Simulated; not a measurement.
Input (PBE-QIDH/def2-TZVPD):

Input:
```yaml
crystal:
  periodic: [false, false, false]
  atoms:
    - {symbol: Si, position_ang: [-0.69467786, 0.70320568, 1.12848620]}
    - {symbol: Br, position_ang: [0.68014446, -0.68320349, -0.44602368]}
    - {symbol: F, position_ang: [-1.56439622, 1.56302694, -0.02088642]}
basis:
  gaussian:
    orbitals: def2-TZVPD
hamiltonian:
  xc: {name: PBE-QIDH}
total_charge: -1
magnetization: {spin_polarized: true, initial_magnetization: 1}
correlation: {electrons: outside_noble_gas}
```

End of the output:

```
integrals: 0.17 GiB planned
883 factors; integrals over basis functions are off by at most 2.0e-3 eV
mean field: 0.96 GiB planned
mean field evaluation 1: about -80612.7987 eV, gradient 1.2e1 eV
mean field evaluation 2: about -80612.8926 eV, gradient 1.2e1 eV
mean field evaluation 4: about -80613.7565 eV, gradient 1.6e0 eV
mean field evaluation 8: about -80613.7986 eV, gradient 3.5e-1 eV
mean field evaluation 16: about -80613.8019 eV, gradient 6.5e-3 eV
mean field -80613.80192336 eV, -2962.5025786860 hartree, gradient 5.2e-6 eV, S^2 0.771760; 0 other end points of the search recorded, 0 dependent functions left out
20 core orbitals not correlated
reference -80613.80193879 eV, -2962.5025792530 hartree; 10, 9 occupied and 110, 111 virtual orbitals, 883 factors
second order -15.68434156 eV of doubles, -0.00000000 eV of singles
Total energy: -80619.03005264 eV, -2962.6947088934 hartree
```
